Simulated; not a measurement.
Harmonic frequencies (cm⁻¹) at PBE0-D4/def2-TZVP from the program: 82, 208, 300, 312, 413, 508, 648, 696, 742, 750, 854, 945, 1007, 1116, 1240, 1375, 2335, 3703.

Question: Which molecule is it?
A. `OC(Cl)[SiH2]S`
B. `F[SiH]1NC(=[Se])O1`
C. `N[CH2][SbH][TeH]`
D. `C[C@H]1O[C@@H]1Br`

Answer: B.

Wall times of runs on species here: PBE0-D4/def2-TZVP vibrational analysis (4 runs), 62 s to 2.9 min each. They ran on 4 threads of various AMD EPYC, Arm Neoverse and Intel Xeon processors. Shared hosts; development build.
